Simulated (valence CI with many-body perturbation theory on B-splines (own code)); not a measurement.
Results of a calculation; reference values are marked as such.
**Th67+: what the settings do**

Method: relativistic CI+MBPT: five valence electrons over a frozen Dirac-Fock core [Ar], radial functions for each j: 6 s, 6 p, 5 d, 5 f, 1 g, with the one-electron correlation potential Σ1, the two-electron term Σ2, the three-electron term Σ3, Breit, model QED; selected CI, second order for the rest, scaled by the run's own slope (own B-spline code, finite nucleus).

The last digits are not significant, and no measured levels were compared; by estimate large intervals hold to a few tenths of a per cent, small ones and those within an open d or f shell to about a per cent. The list stops below the first excitations out of the core. Only levels of the ground parity were solved; by the run's estimate the other parity begins above the list, which can be wrong where configurations are misplaced.

The reference run has the lowest level (3d3/2^4 3d5/2) J=5/2 and an ionisation energy of 7814.75 eV. Its largest variational space holds 10000 state functions.

Levels are named by their leading jj configuration (3d3/2^4 stands for four electrons in 3d with j = 3/2), which in mixed levels can hold well under half, so a name can repeat and another be missing. Letters in brackets count levels of one name in rising energy.

Changed runs:
A. core polarisation of operators on → off; scale of Σ1 1 → 0.9
B. lowest core n in screening and Σ2 1 → 3
C. cutoff of virtual states (hartree) 16200 → 34560
D. scale of Σ1 1 → 2 (bad on purpose)

Excitation energies of the reference run in cm⁻¹, and shifts in cm⁻¹:

| Level | Reference | A | B | C | D |
| --- | --- | --- | --- | --- | --- |
| (3d3/2^3 3d5/2^2) J=5/2 [a] | 1319600 | -349 | +231 | +2.3 | +3488 |
| (3d3/2^3 3d5/2^2) J=7/2 [a] | 1429750 | -350 | +344 | +2.3 | +3498 |
| (3d3/2^3 3d5/2^2) J=11/2 | 1433570 | -349 | +641 | +2.3 | +3484 |
| (3d3/2^3 3d5/2^2) J=3/2 [a] | 1457240 | -353 | -29 | +2.3 | +3524 |
| (3d3/2^3 3d5/2^2) J=9/2 | 1501950 | -353 | +542 | +2.3 | +3524 |
| (3d3/2^3 3d5/2^2) J=5/2 [b] | 1549360 | -356 | +201 | +2.3 | +3557 |
| (3d3/2^3 3d5/2^2) J=7/2 [b] | 1590660 | -356 | +383 | +2.3 | +3558 |
| (3d3/2^3 3d5/2^2) J=1/2 | 1607840 | -362 | +84 | +2.4 | +3621 |
| (3d3/2^3 3d5/2^2) J=3/2 [b] | 1797910 | -369 | -645 | +2.4 | +3688 |
| Ionisation energy (eV) | 7814.75 | -0.23 | +0.07 | +0.0002 | +2.26 |

Timing: 5 timed runs behind this needed 14 to 19 s of wall time each (median 18 s), on one thread of Arm Neoverse V2. The hosts were shared, so the times are rough.
